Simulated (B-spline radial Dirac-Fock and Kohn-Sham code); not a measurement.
## Core and valence levels of O⁺

System: O⁺, configuration 1s2 2s2 2p3, inside a Watson sphere of charge -1 and radius 2.4 Å (a model of the Madelung potential; inside it an electron's potential energy is raised by 6.0 eV); nuclear rms radius 2.6991 fm (A = 16).

Level of theory: ΔSCF Dirac-Fock with Breit, self-energy and vacuum polarisation, finite nucleus, configuration average; a radial finite-basis atomic code. Correlation energy is missing from these numbers. Energies are counted from the vacuum level.

All terms are in eV, carry their sign (relaxation lowers the binding energy) and add up to the binding energy; ⟨r⟩ is the mean radius of the orbital in the initial state.

| subshell | −ε (Koopmans) | relaxation | Breit | QED | binding energy | ⟨r⟩ (bohr) |
| --- | --- | --- | --- | --- | --- | --- |
| 1s | 576.3 | -13.91 | -0.16 | -0.05 | 562.2 | 0.198 |
| 2s | 43.49 | -1.58 | 0.00 | 0.00 | 41.90 | 1.086 |
| 2p | 27.85 | -1.62 | 0.00 | 0.00 | 26.23 | 1.097 |

For the deepest level, K (1s), the Breit terms make up -0.029 % of the binding energy, QED -0.010 % and orbital relaxation -2.475 %.

Values without a named source are computed, but for edge energies of neutral atoms, which are taken from tables.
